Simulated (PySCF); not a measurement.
Gas-phase reaction: C2F5 + C4H8 (1-butene) = 5 CHF + CH3

Energies from PySCF, thermal terms from the rigid-rotor harmonic-oscillator model, ideal gas at 1 bar. S°(298 K) at PBE0/def2-TZVP differs from the NASA 1993 table for C4H8 (1-butene) (-15 J/mol/K); whether the harmonic model or the table's entry is off was not settled. † marks an energy on the PBE0/def2-TZVP geometry and frequencies; other levels use their own. MP2 freezes the core. Open shells (unrestricted): C2F5 (multiplicity 2), CH3 (multiplicity 2); the rest are closed-shell singlets. B3LYP is the form with VWN-RPA correlation. C2F5, CHF: computed as isolated molecules; such fragments, hydroxides, amides, oligomers or adducts are transient or little studied in the gas. MP2 isn't extrapolated to the basis-set limit; its ΔH°(298 K) is 1925.0 kJ in def2-SVP and 1883.0 kJ in def2-TZVPP. The harmonic model lacks anharmonicity and excited electronic states, which grow with temperature; levels with a mode under 35 cm⁻¹ are left out. Internal rotation in C2F5, C4H8 (1-butene) is treated as a harmonic vibration of one conformer, which makes the entropy rough.

```tsv
level	ΔE electronic, kJ	ΔH°(298 K), kJ	ΔS°(298 K), J/K	ΔG°(1400 K), kJ
B3LYP/def2-TZVP†	1823	1740	677	799
BLYP/def2-TZVP†	1755	1672	677	732
MP2/def2-SVP†	2008	1925	677	984
MP2/def2-TZVPP†	1966	1883	677	942
PBE/def2-SVP	2012	1931	675	997
PBE/def2-TZVP†	1925	1842	677	901
```
ΔH° is lowest at BLYP/def2-TZVP† and highest at PBE/def2-SVP. No reference value is set beside these.
